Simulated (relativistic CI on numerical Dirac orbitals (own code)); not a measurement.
**Inner-shell lines of Bi68+**

Computed by Dirac-Coulomb-Breit CI, KLI orbitals optimised for each configuration, QED by a radiative potential, valence Slater integrals scaled by 0.85 (own radial code, finite nucleus).

Configurations in the expansion (outside the closed core 2s2 2p6): 1s²3s²3p³, 1s3s²3p⁴, 1s3s²3p³4p, 1s²3s3p⁴, 1s3s3p⁴4p, 1s3s3p⁵. Levels of other configurations are missing.

The table holds the strongest lines. The upper levels have an inner-shell vacancy. Auger decay, open to those above the ionisation limit, is not computed, and radiative decays to configurations outside the model are missing too. Absolute energies can be off by a few tenths of a per cent, and at this charge the scaling can make term splittings too narrow, so close lines can change order. LS names give the leading component, which can be well under half, for lower levels too. Brackets number the levels in order of energy.

```tsv
λ (Å)	Upper	Lower	A (s⁻¹)	gA (s⁻¹)
0.141282	1s3s²3p⁴ ⁴P5/2 [14]	1s²3s²3p³ ²D°5/2 [3]	2.65e+15	1.59e+16
0.141264	1s3s²3p⁴ ²S1/2 [16]	1s²3s²3p³ ²P°1/2 [4]	5.87e+15	1.17e+16
0.141263	1s3s²3p⁴ ⁴P5/2 [14]	1s²3s²3p³ ⁴S°3/2 [2]	3.11e+15	1.86e+16
0.141256	1s3s²3p⁴ ²P3/2 [15]	1s²3s²3p³ ²D°5/2 [3]	4.81e+15	1.92e+16
0.140292	1s3s²3p⁴ ⁴P5/2 [14]	1s²3s²3p³ ²P°3/2 [1]	2.05e+15	1.23e+16
0.140287	1s3s3p⁵ ²P°3/2 [22]	1s²3s3p⁴ ²S1/2 [6]	3.68e+15	1.47e+16
0.140267	1s3s²3p⁴ ²P3/2 [15]	1s²3s²3p³ ²P°3/2 [1]	1.18e+16	4.71e+16
0.140266	1s3s3p⁵ ⁴P°5/2 [21]	1s²3s3p⁴ ⁴P5/2 [5]	5.76e+15	3.46e+16
0.140264	1s3s²3p⁴ ²P1/2 [19]	1s²3s²3p³ ²P°1/2 [4]	4.00e+15	8.00e+15
0.140251	1s3s3p⁵ ²P°1/2 [23]	1s²3s3p⁴ ²S1/2 [6]	3.82e+15	7.65e+15
0.140248	1s3s²3p⁴ ⁴P3/2 [17]	1s²3s²3p³ ²D°5/2 [3]	3.78e+15	1.51e+16
0.140248	1s3s²3p⁴ ²S1/2 [16]	1s²3s²3p³ ²P°3/2 [1]	5.93e+15	1.19e+16
0.140242	1s3s²3p⁴ ²D5/2 [18]	1s²3s²3p³ ²D°5/2 [3]	5.65e+15	3.39e+16
0.140234	1s3s²3p⁴ ²D3/2 [20]	1s²3s²3p³ ²P°1/2 [4]	3.28e+15	1.31e+16
0.14023	1s3s²3p⁴ ⁴P3/2 [17]	1s²3s²3p³ ⁴S°3/2 [2]	2.95e+15	1.18e+16
0.140224	1s3s3p⁵ ²P°3/2 [22]	1s²3s3p⁴ ⁴P5/2 [5]	9.04e+15	3.62e+16
0.140219	1s3s²3p⁴ ²P1/2 [19]	1s²3s²3p³ ⁴S°3/2 [2]	9.75e+15	1.95e+16
0.140207	1s3s²3p⁴ ²D3/2 [20]	1s²3s²3p³ ²D°5/2 [3]	5.66e+15	2.26e+16
0.140189	1s3s²3p⁴ ²D3/2 [20]	1s²3s²3p³ ⁴S°3/2 [2]	3.47e+15	1.39e+16
0.135063	1s3s3p⁴4p ⁴D°7/2 [51]	1s²3s3p⁴ ⁴P5/2 [5]	1.41e+15	1.13e+16
0.135051	1s3s²3p³4p ²D5/2 [29]	1s²3s²3p³ ²P°3/2 [1]	1.39e+15	8.35e+15
0.135017	1s3s²3p³4p ²F7/2 [42]	1s²3s²3p³ ²D°5/2 [3]	1.40e+15	1.12e+16
0.13469	1s3s3p⁴4p ⁴D°7/2 [82]	1s²3s3p⁴ ⁴P5/2 [5]	9.76e+14	7.81e+15
0.134677	1s3s3p⁴4p ⁴S°3/2 [83]	1s²3s3p⁴ ⁴P5/2 [5]	2.27e+15	9.06e+15
0.13467	1s3s3p⁴4p ²P°3/2 [90]	1s²3s3p⁴ ²S1/2 [6]	1.89e+15	7.56e+15
0.134665	1s3s3p⁴4p ⁴P°5/2 [84]	1s²3s3p⁴ ⁴P5/2 [5]	2.68e+15	1.61e+16
0.134661	1s3s²3p³4p ⁴P5/2 [36]	1s²3s²3p³ ²P°3/2 [1]	1.94e+15	1.17e+16
0.134653	1s3s²3p³4p ²D5/2 [37]	1s²3s²3p³ ²P°3/2 [1]	1.17e+15	7.04e+15
0.134645	1s3s3p⁴4p ⁴D°7/2 [85]	1s²3s3p⁴ ⁴P5/2 [5]	1.75e+15	1.40e+16
0.134642	1s3s²3p³4p ²P3/2 [38]	1s²3s²3p³ ²P°3/2 [1]	1.86e+15	7.45e+15
0.134642	1s3s²3p³4p ⁴D7/2 [65]	1s²3s²3p³ ²D°5/2 [3]	8.87e+14	7.09e+15
0.134619	1s3s²3p³4p ²P3/2 [67]	1s²3s²3p³ ⁴S°3/2 [2]	1.80e+15	7.20e+15
0.134617	1s3s²3p³4p ⁴P5/2 [68]	1s²3s²3p³ ⁴S°3/2 [2]	2.35e+15	1.41e+16
0.134614	1s3s²3p³4p ²D5/2 [71]	1s²3s²3p³ ²D°5/2 [3]	2.27e+15	1.36e+16
0.134602	1s3s²3p³4p ²F7/2 [74]	1s²3s²3p³ ²D°5/2 [3]	2.18e+15	1.74e+16
```

Time and hardware: the calculation behind this needed 0.32 s of wall time on one thread (processor not recorded).
